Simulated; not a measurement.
Compare A (`BSC(O)OC`) with its isomer B (`CCSB(O)O`).

Program: an electronic-structure code. Geometries: PBE0-D4/def2-TZVP. ΔE: electronic, gas phase. CCSD(T)/CBS is the MP2 limit (def2-TZVPP, def2-QZVPP) plus CCSD(T) − MP2 in def2-TZVPP, frozen cores. DFT in def2-TZVPP. B3LYP here is the variant with VWN-RPA as its local correlation; programs differ in this. One conformer a species, not always the lowest.

A:

```xyz
13

B     0.130   -1.294   -1.971
S    -0.689    0.155   -1.427
C     0.433    0.808   -0.072
O     0.982    2.007   -0.430
O    -0.278    0.969    1.097
C    -0.647   -0.234    1.735
H     1.145   -1.648   -1.451
H    -0.374   -1.900   -2.866
H     1.242    0.075    0.023
H     0.295    2.682   -0.382
H    -1.114    0.043    2.678
H     0.234   -0.856    1.935
H    -1.357   -0.805    1.130
```

B:

```xyz
13

C     1.0577    0.2968   -1.5199
C     0.9984    0.9086   -0.1367
S    -0.6982    1.1773    0.4631
B    -1.1770   -0.4824    1.0216
O    -2.4277   -0.7178    1.5209
O    -0.2905   -1.5136    0.9603
H     2.0977    0.2044   -1.8471
H     0.5243    0.9130   -2.2462
H     0.6120   -0.6988   -1.5203
H     1.4587    1.8985   -0.1234
H     1.5169    0.2892    0.5948
H    -2.9995    0.0521    1.5312
H    -0.6727   -2.3274    1.3018
```

Question: Which is lower in electronic energy at CCSD(T)/CBS, and by how much? (Estimate.)

Answer: Computed: B, by 416.7 kJ/mol.

Question: Give E(B) − E(A) in kJ/mol with B3LYP, PBE-D4, CCSD/def2-TZVPP, PBE0-D4, B2PLYP, r2SCAN-D4, CCSD(T)/def2-TZVPP. (Estimate.)

Answer: Computed: B3LYP -403.7, PBE-D4 -392.3, CCSD/def2-TZVPP -416.8, PBE0-D4 -406.2, B2PLYP -412.1, r2SCAN-D4 -407.1, CCSD(T)/def2-TZVPP -412.2. None reverses the order clearly.

Largest T1 diagnostic: 0.014.

From PBE to PBE0 (25 % exact exchange), in def2-TZVPP and without D4, E(B) − E(A) moves by −14.0 kJ/mol.

Wall times of runs on species here (13 atoms): PBE0-D4/def2-TZVPP single point (2 runs), 4 to 7.5 s each; r2SCAN-D4/def2-TZVPP single point (2 runs), 4.5 to 12 s each; PBE-D4/def2-TZVPP single point (2 runs), 6 to 12 s each; MP2/def2-QZVPP single point (2 runs), 6.5 to 13 s each; CCSD(T)/def2-TZVPP single point (2 runs), 14 to 24 s each; PBE0-D4/def2-TZVP relaxation (2 runs), 29 to 30 s each. They ran on one NVIDIA H100 GPU, with 2 threads of AMD EPYC 7R13. The hosts and some GPUs were shared with other jobs. The program was a development build.
